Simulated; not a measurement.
Computed with PBE0-D3(BJ)/def2-SVP // PBE-D3(BJ)/def2-SVP. Gas-phase values, no solvent. One relaxed conformer stands for a flexible species; it need not be the lowest.  In the def2 sets, heavy atoms carry core potentials.

Reference species: football cage [(HSn)11(methylSn)O14(OH)6]2+, six-coordinate site (charge +2, multiplicity 1).

```yaml
vertical electron affinity (Delta-SCF): 6.42 eV
HOMO–LUMO gap: 5.76 eV
HOMO: -13.21 eV
```

Changed species: football cage [(HSn)11(tert-butylSn)O14(OH)6]2+, six-coordinate site (Y = tert-butyl; the reference has Y = methyl).

What does the change do to the vertical electron affinity (Delta-SCF), HOMO–LUMO gap and HOMO?

the vertical electron affinity (Delta-SCF) drops by 0.05 eV, to 6.37 eV; the HOMO–LUMO gap falls by 0.94 eV, to 4.82 eV; the HOMO rises by 1.01 eV, to -12.20 eV.
